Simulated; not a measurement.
`[SH][GaH][CH2][SbH2]` + H₂ → `[SH][GaH2]` + `[CH3][SbH2]`  (hydrogenolysis of a Ga–C bond)

Program: an electronic-structure code. Geometries: PBE0-D4/def2-TZVP. ΔE: electronic, gas phase. CCSD(T)/CBS is the MP2 limit (def2-TZVPP, def2-QZVPP) plus CCSD(T) − MP2 in def2-TZVPP, frozen cores. This one scheme is used for every species. Functionals use def2-TZVPP. Elements past krypton have def2 core potentials. For Ga, Sb outer-core shells are correlated without core-valence functions, which leaves a few kJ/mol of doubt a bond. Scalar relativity is left out up to krypton. Each species was taken in one conformer, which may not be the lowest.

```csv
level,ΔE (kcal/mol)
PBE0-D4,-3.0
CCSD/def2-SVP,-6.6
```

Question: What does CCSD(T)/CBS give? (Estimate.)

Answer: the program gave: -0.7 kcal/mol. The listed levels differ from it by -2.3, -5.9 kcal/mol.

Largest T1 diagnostic among the species: 0.014.

The D4 term adds +4.0 kcal/mol with B3LYP and +2.2 kcal/mol with PBE0; it sums over pairs of atoms, weighted by their polarisabilities, and B3LYP, whose exchange is more repulsive, gets the larger term. At CCSD(T), def2-SVP lies −4.6 kcal/mol from the extrapolated value and def2-TZVPP −1.2 kcal/mol.

CCSD(T)/CBS has its own doubt, a few kJ/mol and more with outer-core shells, so smaller differences from it don't rank the levels.

B3LYP here is the variant with VWN-RPA as its local correlation; programs differ in this.

Wall-clock times of runs on species here (2 to 10 atoms): CCSD(T)/def2-QZVPP single point, 0.15 s on 2 threads; PBE0-D4/def2-TZVP vibrational analysis (4 runs), 0.15 s to 4.4 min each on 2 to 4 threads. The processor was Arm Neoverse V1 (where recorded). Some hosts were shared, so the times are rough. The program was a development build.
